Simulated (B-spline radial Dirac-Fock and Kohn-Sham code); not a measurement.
**L2 emission of Rf²⁺**

System: rutherfordium as Rf²⁺, [Rn] 5f14 7s2 (predicted ground configuration).

The computed values come from a radial B-spline solver: a relativistic independent-particle model: LDA orbitals of the hole state, radiative multipoles to third order, Auger rates from the Coulomb interaction with a continuum orbital, Dirac-Fock energies.

| line | multipole | energy (eV) | rate (s⁻¹) | share (%) |
| --- | --- | --- | --- | --- |
| L2-L3 | M1 | 7101.3 | 2.97e+12 | 0.0250 |
| Lη (L2-M1) | E1 | 21780.7 | 2.58e+14 | 2.17 |
| L2-M3 | E2 | 23941.7 | 1.64e+13 | 0.138 |
| Lβ1 (L2-M4) | E1 | 24644.4 | 8.76e+15 | 73.9 |
| Lγ5 (L2-N1) | E1 | 27703.4 | 7.36e+13 | 0.621 |
| L2-N3 | E2 | 28393.5 | 5.41e+12 | 0.0456 |
| Lγ1 (L2-N4) | E1 | 28730.6 | 2.19e+15 | 18.4 |
| L2-N6 | E2 | 29257.6 | 1.83e+13 | 0.154 |
| L2-O1 | E1 | 29426.4 | 2.12e+13 | 0.178 |
| Lγ6 (L2-O4) | E1 | 29780.6 | 5.04e+14 | 4.25 |
| L2-P1 | E1 | 29891.4 | 4.47e+12 | 0.0377 |
| L2-O6 | E2 | 29954.7 | 3.12e+12 | 0.0263 |

The listed lines hold 100.0 % of the radiative rate. The radiative width is 7.81 eV in the length form and 8.03 eV in the velocity form; the two differ because the transition energies are not eigenvalue differences of the potential that gave the orbitals.
